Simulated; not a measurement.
`O[CH2][Zn][F]` and `[F][Zn][CH2][SeH]` differ in one atom or group.

PBE0-D4/def2-TZVP geometries, multiplicity 1. Each molecule was computed in one conformer, which needn't be the lowest.

Scalar relativity is left out up to krypton.

```
                                          property  `O[CH2][Zn][F]`
             HOMO–LUMO gap (B3LYP/def2-TZVPP) / eV             6.09
size of the dipole moment (ωB97M-V/def2-TZVPP) / D             2.55
                HOMO energy (PBE0/def2-TZVPP) / eV            -7.28
                 HOMO energy (PBE/def2-TZVPP) / eV            -5.98
               LUMO energy (B3LYP/def2-TZVPP) / eV            -1.03
    size of the dipole moment (PBE/def2-TZVPP) / D             2.72
```

What does the change do to each property? (Best estimate.)

The calculation gave: 
| property | `[F][Zn][CH2][SeH]` | shift |
| --- | --- | --- |
| HOMO–LUMO gap (B3LYP/def2-TZVPP) / eV | 5.24 | -0.85 |
| size of the dipole moment (ωB97M-V/def2-TZVPP) / D | 2.93 | 0.38 |
| HOMO energy (PBE0/def2-TZVPP) / eV | -6.77 | 0.51 |
| HOMO energy (PBE/def2-TZVPP) / eV | -5.61 | 0.37 |
| LUMO energy (B3LYP/def2-TZVPP) / eV | -1.32 | -0.29 |
| size of the dipole moment (PBE/def2-TZVPP) / D | 2.88 | 0.16 |

With PBE0 the HOMO rises by 0.51 eV and the LUMO falls by 0.31 eV, so the gap narrows by about 0.82 eV. PBE moves the HOMO by 0.37 eV and ωB97M-V by 0.58 eV. Dipoles are sizes alone; their direction can turn.

B3LYP here is the variant with VWN-RPA as its local correlation; programs differ in this.

Spin–orbit coupling is left out; it splits and shifts lone-pair levels of the heavy atoms by tenths of an eV.

Positive LUMOs are unbound, so they and the gaps depend on the basis.

Wall-clock times of runs on species here (7 atoms): PBE0-D4/def2-TZVPP single point (2 runs), 1.5 to 3.1 s each; B97M-V/def2-TZVPP single point (2 runs), 4.8 to 6 s each; wB97M-V/def2-TZVPP single point (2 runs), 6.5 to 11 s each; PBE0-D4/def2-TZVP relaxation (2 runs), 11 to 33 s each; PBE0-D4/def2-TZVP vibrational analysis (2 runs), 55 s to 2.5 min each. They ran on 4 threads of Arm Neoverse V2 (where recorded). Some hosts were shared, so the times are rough. The program was a development build.
